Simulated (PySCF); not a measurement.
PySCF input (MN15/def2-TZVPD):

```python
from pyscf import gto, scf, dft

mol = gto.M(
    atom='''
    Al    0.00000000    0.00000000    0.00000000
    Br    0.00000000    0.00000000    2.15640065
    Br   -0.00000000   -0.00000000   -2.15640065
    ''',
    basis='def2-tzvpd',
    charge=1,
    spin=0,
    verbose=4,
)

mf = dft.RKS(mol, xc='mn15').density_fit(auxbasis='def2-universal-jkfit')
mf.grids.level = 4
mf.conv_tol = 1e-9
mf.max_cycle = 100
mf.max_memory = 1500
mf.kernel()
if not mf.converged:
    mf = mf.newton()
    mf.kernel(mf.make_rdm1())
mf.analyze()
```

End of the output:

```
Extra cycle  E= -5391.13974480124  delta_E= -7.28e-12  |g|= 6.4e-06  |ddm|= 1.68e-05
converged SCF energy = -5391.13974480124
**** SCF Summaries ****
Total Energy =                       -5391.139744801242159
Nuclear Repulsion Energy =             373.619022803438725
One-electron Energy =                -8225.684742209550677
Two-electron Energy =                 2460.925974604870134
Two-electron Coulomb Energy =         2662.418460299857088
DFT Exchange-Correlation Energy =     -201.492485694986897
HOMO-LUMO gap [eV] =                     7.374313616705298
**** MO energy ****
MO #1   energy= -480.249716238771  occ= 2
MO #2   energy= -480.249712660711  occ= 2
MO #3   energy= -61.4984709444513  occ= 2
MO #4   energy= -61.4984340063806  occ= 2
MO #5   energy= -56.1490863789738  occ= 2
MO #6   energy= -56.1490833069704  occ= 2
MO #7   energy= -56.1455444056871  occ= 2
MO #8   energy= -56.1455444056869  occ= 2
MO #9   energy= -56.1455443778374  occ= 2
MO #10  energy= -56.1455443778373  occ= 2
MO #11  energy= -55.5801451992831  occ= 2
MO #12  energy= -8.52169281013984  occ= 2
MO #13  energy= -8.52166923252971  occ= 2
MO #14  energy= -6.62104724164524  occ= 2
MO #15  energy= -6.62104584855613  occ= 2
MO #16  energy= -6.61310071487981  occ= 2
MO #17  energy= -6.61310071487978  occ= 2
MO #18  energy= -6.61309874231021  occ= 2
MO #19  energy= -6.61309874231021  occ= 2
MO #20  energy= -4.38529143673311  occ= 2
MO #21  energy= -3.0706663039948   occ= 2
MO #22  energy= -3.07066630399478  occ= 2
MO #23  energy= -3.06296527776873  occ= 2
MO #24  energy= -2.91288742136334  occ= 2
MO #25  energy= -2.91284253323956  occ= 2
MO #26  energy= -2.91045160832993  occ= 2
MO #27  energy= -2.91045160832993  occ= 2
MO #28  energy= -2.91044500336776  occ= 2
MO #29  energy= -2.91044500336774  occ= 2
MO #30  energy= -2.90423028138141  occ= 2
MO #31  energy= -2.90422913405685  occ= 2
MO #32  energy= -2.90422873325453  occ= 2
MO #33  energy= -2.90422758612065  occ= 2
MO #34  energy= -1.0395304004003   occ= 2
MO #35  energy= -1.03094196176937  occ= 2
MO #36  energy= -0.68027247079422  occ= 2
MO #37  energy= -0.623191895042925 occ= 2
MO #38  energy= -0.579679415926795 occ= 2
MO #39  energy= -0.579679415926791 occ= 2
MO #40  energy= -0.564871487342469 occ= 2
MO #41  energy= -0.564871487342464 occ= 2
MO #42  energy= -0.293870458167204 occ= 0
MO #43  energy= -0.24442074755082  occ= 0
MO #44  energy= -0.244420747550817 occ= 0
MO #45  energy= -0.0989551455231013 occ= 0
MO #46  energy= -0.0823722056031977 occ= 0
MO #47  energy= -0.0823718597878774 occ= 0
MO #48  energy= -0.0761285605537436 occ= 0
MO #49  energy= -0.0546241756511061 occ= 0
MO #50  energy= -0.0546241756510998 occ= 0
MO #51  energy= -0.045213451062651 occ= 0
MO #52  energy= -0.0353144892147144 occ= 0
MO #53  energy= -0.0353144892147065 occ= 0
MO #54  energy= -0.0254092456349619 occ= 0
MO #55  energy= -0.0160772943723824 occ= 0
MO #56  energy= -0.0160772943723801 occ= 0
MO #57  energy= 0.00700530470237633 occ= 0
MO #58  energy= 0.00700580645482975 occ= 0
MO #59  energy= 0.0167136637130173 occ= 0
MO #60  energy= 0.0227736747409863 occ= 0
MO #61  energy= 0.0629558569634941 occ= 0
MO #62  energy= 0.0682227246452729 occ= 0
MO #63  energy= 0.0682231403467723 occ= 0
MO #64  energy= 0.0745931992773882 occ= 0
MO #65  energy= 0.0745931992774108 occ= 0
MO #66  energy= 0.0783042413231746 occ= 0
MO #67  energy= 0.101003846142149  occ= 0
MO #68  energy= 0.101003846142209  occ= 0
MO #69  energy= 0.103032961846149  occ= 0
MO #70  energy= 0.103033292499434  occ= 0
MO #71  energy= 0.114992410891473  occ= 0
MO #72  energy= 0.114992410891504  occ= 0
MO #73  energy= 0.117621985759732  occ= 0
MO #74  energy= 0.193102970987818  occ= 0
MO #75  energy= 0.193102970987822  occ= 0
MO #76  energy= 0.227026879720999  occ= 0
MO #77  energy= 0.264279048446221  occ= 0
MO #78  energy= 0.278556603207141  occ= 0
MO #79  energy= 0.27855660320716   occ= 0
MO #80  energy= 0.300350526759882  occ= 0
MO #81  energy= 0.314741939869009  occ= 0
MO #82  energy= 0.314744251818769  occ= 0
MO #83  energy= 0.367611851877719  occ= 0
MO #84  energy= 0.367614306414219  occ= 0
MO #85  energy= 0.36871595537434   occ= 0
MO #86  energy= 0.368715955374441  occ= 0
MO #87  energy= 0.372134790568752  occ= 0
MO #88  energy= 0.372134790568838  occ= 0
MO #89  energy= 0.412344901163038  occ= 0
MO #90  energy= 0.434841524696042  occ= 0
MO #91  energy= 0.459663847438076  occ= 0
MO #92  energy= 0.499437144230134  occ= 0
MO #93  energy= 0.500005665772992  occ= 0
MO #94  energy= 0.500005665773011  occ= 0
MO #95  energy= 0.535914583296206  occ= 0
MO #96  energy= 0.535914583296214  occ= 0
MO #97  energy= 0.584586993731834  occ= 0
MO #98  energy= 0.584587901552389  occ= 0
MO #99  energy= 0.595901139041158  occ= 0
MO #100 energy= 0.595902172249346  occ= 0
MO #101 energy= 0.675358147410163  occ= 0
MO #102 energy= 0.675358147410219  occ= 0
MO #103 energy= 0.761961941195651  occ= 0
MO #104 energy= 0.77985438944595   occ= 0
MO #105 energy= 0.803270254422957  occ= 0
MO #106 energy= 0.80327025442297   occ= 0
MO #107 energy= 1.01113002209362   occ= 0
[...]
```
